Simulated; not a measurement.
Species: Ho17+. Configuration: [Kr] 4d10 4f3 5d1 (not the ground configuration).

Calculated with a radial shooting solver on a logarithmic mesh with Libxc functionals: scalar-relativistic Kohn-Sham, PBE, spin-polarised, spherical densities, finite nucleus; open shells are filled with parallel spins first (spin-orbit coupling, left out, can overturn this in heavy ions); Fermi nuclear charge, rms radius 5.2022 fm.

Energy parts (eV):
part                      energy
total                 -340467.60
kinetic                368375.28
electron-nucleus      -812778.31
Hartree                110856.63
exchange-correlation    -6921.19

Orbitals (lengths in bohr, moments of r in powers of bohr; r(90%) holds 90 % of the orbital's charge):
orbital  occ.  eigenvalue (eV)      <r^2>  r(90%)
1s up       1        -55910.60  0.0005883  0.0376
1s down     1        -55910.61  0.0005883  0.0376
2s up       1        -9705.575   0.009174   0.136
2s down     1        -9705.329   0.009173   0.136
2p up       3        -8647.099   0.007444   0.127
2p down     3        -8646.911   0.007444   0.127
3s up       1        -2502.211    0.06031   0.337
3s down     1        -2499.943    0.06024   0.336
3p up       3        -2178.615    0.06062   0.342
3p down     3        -2176.347    0.06052   0.342
3d up       5        -1767.620    0.05064   0.323
3d down     5        -1765.814    0.05054   0.323
4s up       1        -817.6442     0.2871   0.721
4s down     1        -813.2294     0.2873   0.721
4p up       3        -707.4918     0.3171   0.763
4p down     3        -703.1653     0.3173   0.763
4d up       5        -558.7007     0.3520   0.818
4d down     5        -554.3695     0.3523   0.818
4f up       3        -393.4443     0.3822   0.885
4f down     0        -388.8757     0.3832   0.887
5d up       1        -276.6293      1.513    1.64
5d down     0        -272.5757      1.508    1.64

The highest occupied level is 5d up at -276.63 eV. The configuration is held as typed, so some empty levels lie below it. The electron density at the nucleus is 8.468e+05 e/bohr^3 (large components only). Spin moment in Bohr magnetons: 4. Summed over all electrons, <r^2> = 9.712 bohr^2, which gives a Langevin (diamagnetic) susceptibility term of -7.69 x 10^-6 cm^3/mol. The density falls to 0.001 e/bohr^3 at r = 2.11 bohr.

The run behind this needed 0.22 s on one thread (processor not recorded).
